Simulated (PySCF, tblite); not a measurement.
Isomers of C7H11ClSSi, one GFN2-xTB conformer each. Single-point energies are computed at PBE0/pcSseg-1 (PySCF, gas phase, no added dispersion term), electronic only.

| SMILES | GFN2-xTB relative energy (kJ/mol) |
| --- | --- |
| C[C@@]([SiH3])(Cl)Cc1cccs1 | 0.0 |
| CC(=S)[C@]1(C)C=C(Cl)C[SiH2]1 | 50.1 |
| C#C[Si@H](Cl)S/C=C/CCC | 61.5 |

Conformers: `[CH3:1][C@@:2]([SiH3:3])([Cl:4])[CH2:5][c:6]1[cH:7][cH:8][cH:9][s:10]1` with C1–C2–C5–C6 67°, C2–C5–C6–C7 -90°; `[CH3:1][C:2](=[S:3])[C@:4]1([CH3:5])[CH:6]=[C:7]([Cl:8])[CH2:9][SiH2:10]1` with C1–C2–C4–C5 155°; `[CH:1]#[C:2][Si@H:3]([Cl:4])[S:5]/[CH:6]=[CH:7]/[CH2:8][CH2:9][CH3:10]` with C2–Si3–S5–C6 171°, Si3–S5–C6–C7 17°, C6–C7–C8–C9 116°, C7–C8–C9–C10 177°.

Question: What does PBE0/pcSseg-1 give for the same structures?

Answer: 
```tsv
SMILES	PBE0/pcSseg-1 E (Eh)	PBE0/pcSseg-1 (kJ/mol)	GFN2-xTB (kJ/mol)	point group
C#C[Si@H](Cl)S/C=C/CCC	-1420.41627	0.0	61.5	C1
C[C@@]([SiH3])(Cl)Cc1cccs1	-1420.41104	13.7	0.0	C1
CC(=S)[C@]1(C)C=C(Cl)C[SiH2]1	-1420.40032	41.9	50.1	C1
```

GFN2-xTB puts C[C@@]([SiH3])(Cl)Cc1cccs1 lowest instead; measured from each level's own lowest isomer, the values differ by up to 61.5 kJ/mol (C#C[Si@H](Cl)S/C=C/CCC: 61.5 against 0.0). As drawn, the lowest has a C≡C bond, which the highest lacks; the highest has a C=S bond, which the lowest lacks.

Question: Which frontier levels, dipoles and rotational constants go with these structures?

Answer: 
```tsv
SMILES	HOMO (eV, PBE0/pcSseg-1)	LUMO (eV)	dipole (D)	A, B, C (MHz)
C#C[Si@H](Cl)S/C=C/CCC	-6.54	-0.82	0.79	1668, 375.8, 319.7
C[C@@]([SiH3])(Cl)Cc1cccs1	-6.93	-0.77	2.38	1682, 519.8, 470.0
CC(=S)[C@]1(C)C=C(Cl)C[SiH2]1	-6.19	-1.89	2.18	1563, 501.9, 463.4
```

Question: What happens when harmonic zero-point energies from GFN2-xTB frequencies are added?

Answer: 
```
                       SMILES  ZPE (kJ/mol)  electronic (kJ/mol)  with ZPE (kJ/mol)
       C#C[Si@H](Cl)S/C=C/CCC         409.6                  0.0                0.0
   C[C@@]([SiH3])(Cl)Cc1cccs1         402.3                 13.7                6.4
CC(=S)[C@]1(C)C=C(Cl)C[SiH2]1         407.0                 41.9               39.2
```

The zero-point energies span 7.3 kJ/mol. The order is unchanged.

Wall times with 21 atoms in the input: PBE0/pcSseg-1 NMR shielding in PySCF (3 runs), 68 s to 2 min each. They ran on one thread of various Arm Neoverse processors. Each time covers all that its run computed. The hosts were shared with other jobs.
